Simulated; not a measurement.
The input:
Input:
```yaml
crystal:
  periodic: [false, false, false]
  atoms:
    - {symbol: O, position_ang: [-0.00000000, -0.00000000, -1.56412833]}
    - {symbol: Te, position_ang: [0.00000000, 0.00000000, 0.24063513]}
basis:
  gaussian:
    orbitals: def2-SV_P_.json
hamiltonian:
  xc: r2scan
magnetization: {spin_polarized: true, initial_magnetization: 2}
```
The basis file holds def2-SV(P) in the JSON format of the Basis Set Exchange.

Q: Give the <S^2> at the level R2SCAN/def2-SV(P).

A: 2.008

Q: Predict the total energy from R2SCAN/def2-SV(P).

A: -343.184244 Ha
